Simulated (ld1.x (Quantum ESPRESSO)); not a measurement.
# Configuration tests for Sm (PAW)

```
Element                 : samarium
Generator               : ld1.x (Quantum ESPRESSO) 7.5
Type                    : PAW
Functional              : LDA (PZ)
Relativity              : scalar-relativistic
Frozen core             : [Kr] 4d10 4f6
Valence charge          : 10
Reference configuration : 5s2 5p6 5d0 6s2 6p0
Partial waves           : 5s (bound): rcut 2.00, rcutus 2.20 bohr; 6s (bound): rcut 2.00, rcutus 2.20 bohr; 5p (bound): rcut 2.90, rcutus 3.45 bohr; 6p (bound, empty): rcut 2.90, rcutus 3.45 bohr; 5d (bound, empty): rcut 2.85, rcutus 3.60 bohr; 5d channel at 4.2 Ry: rcut 2.85, rcutus 3.60 bohr
Local potential         : all-electron potential smoothed inside 1.75 bohr (lloc = -1)
Core correction         : Bessel-smoothed model core, default radius (core density twice the valence density)
Augmentation charge     : GAUSS, radius 2.05 bohr
```

Energies are relative to the spin-unpolarised reference configuration 5s2 5p6 5d0 6s2 6p0; without spin polarisation the order of configurations can differ from experiment. Not all tests gave a result: test run stopped at test 4 of 9 (negative rho).

Its overlap operator is not positive definite in a basis up to 400 Ry (lowest eigenvalue p -0.87), so the file is unfit for use: the generalised eigenproblem breaks down once the basis is large enough, and its test numbers describe a broken file.

```json
{"valence configuration": "5s2 5p6 5d0 6s1 6p0", "charge": "+1", "ΔE all-electron (eV)": "6.151", "error AE − PS (meV)": "-44"}
{"valence configuration": "5s2 5p6 5d0 6s0 6p0", "charge": "+2", "ΔE all-electron (eV)": "17.445", "error AE − PS (meV)": "-287"}
{"valence configuration": "5s2 5p6 5d0 6s1.5 6p0", "charge": "+0.5", "ΔE all-electron (eV)": "2.455", "error AE − PS (meV)": "-9.2"}
```

Levels in the configuration 5s2 5p6 5d0 6s1 6p0:

```tsv
level	all-electron (eV)	pseudo (eV)
5s	-49.628	-50.491
5p	-29.537	-30.177
6s	-8.682	-8.786
```

The ghost test of this file was not conclusive.

The calculation behind this took 2.6 s (wall time) on one thread (processor not recorded).
